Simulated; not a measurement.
The numbers below are computed, except where a source is named.
Isoelectronic series with 13 electrons, each ion in its NIST ground configuration. Level of theory: scalar-relativistic Kohn-Sham, BLYP, spin-polarised, spherical densities, finite nucleus; open shells are filled with parallel spins first (spin-orbit coupling, left out, can overturn this in heavy ions); Fermi nuclear charge, rms radius of each element as measured or else 0.836 A^(1/3) + 0.57 fm (a radial shooting solver on a logarithmic mesh with Libxc functionals). Total energies (hartree) and mean radii <r> (bohr):

ion    configuration  E (hartree)   3p up  3s down
Al      [Ne] 3s2 3p1   -242.84051   3.428    2.534
Ar5+    [Ne] 3s2 3p1   -521.44520   1.280    1.220
V10+    [Ne] 3s2 3p1   -910.77212  0.8291   0.8249
Ni15+   [Ne] 3s2 3p1  -1412.09373  0.6168   0.6253
As20+   [Ne] 3s2 3p1  -2027.28210  0.4916   0.5034
Sr25+   [Ne] 3s2 3p1  -2758.71927  0.4085   0.4207
Tc30+   [Ne] 3s2 3p1  -3609.31651  0.3492   0.3606
Cd35+   [Ne] 3s2 3p1  -4582.57292  0.3047   0.3150
I40+    [Ne] 3s2 3p1  -5682.65330  0.2699   0.2789
Ce45+   [Ne] 3s2 3p1   -6914.4787  0.2420   0.2497
Eu50+   [Ne] 3s2 3p1   -8283.8265  0.2191   0.2255
Er55+   [Ne] 3s2 3p1   -9797.5825  0.1999   0.2050
Ta60+   [Ne] 3s2 3p1  -11463.8654  0.1835   0.1874
Pt65+   [Ne] 3s2 3p1  -13292.3396  0.1695   0.1721
Bi70+   [Ne] 3s2 3p1  -15294.5281  0.1572   0.1585
Ra75+   [Ne] 3s2 3p1  -17484.0746  0.1464   0.1465

Cost: 16 timed runs behind this took 0.16 to 0.27 s of wall time each (median 0.17 s), on one thread (processor not recorded).
